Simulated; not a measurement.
Question: The plutonium ion Pu9+ is in [Hg] 6p(1/2: 2, 3/2: 3). Method: Dirac Kohn-Sham, PBE, spin-unpolarised, spherical densities, finite nucleus; Fermi nuclear charge, rms radius of each element as measured or else 0.836 A^(1/3) + 0.57 fm; computed with a radial shooting solver on a logarithmic mesh with Libxc functionals. Sub-shells are occupied by j as written (lower j first in brackets). One electron is removed from 5d5/2, 6s1/2, 6p1/2, 6p3/2 in turn, with full relaxation. Which removal costs least, and what does each cost?

Answer: 6p3/2 139.10 eV; 6p1/2 155.57 eV; 6s1/2 178.79 eV; 5d5/2 251.08 eV. The 6p3/2 electron leaves first.

Timing: 5 timed runs behind this took 0.12 to 0.14 s of wall time each (median 0.13 s), on one thread (processor not recorded).
